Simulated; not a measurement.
System: BrCl, net charge 0, triplet state. 
Coordinates optimised at B3LYP-D3(BJ)/def2-TZVP:
```
Cl
Br 1 2.5547
```
Charge 0, spin multiplicity 3.

Basis-set convergence of Hartree-Fock and CCSD correlation energies (hartree) with the program. Correlated levels leave the core frozen; radicals and triplets are spin-unrestricted; no spin-orbit term is included. The frozen core is the preceding noble-gas configuration, with the filled d and f shells of earlier blocks. Non-relativistic.

| basis | functions | E(HF) | E(corr, CCSD) |
|---|---|---|---|
| def2-TZVPPD | 108 | -3031.85747 | -0.35779 |
| def2-QZVPPD | 177 | -3031.91918 | -0.38931 |

Problem. Extrapolate the correlation energy of the two largest sets (X = 3 and 4) as X^-3.

Solution. E(corr) = (64·(-0.38931) - 27·(-0.35779))/37 = -0.4123 Eh, an estimate of the basis-set limit. The largest set recovers 94.4 % of it.
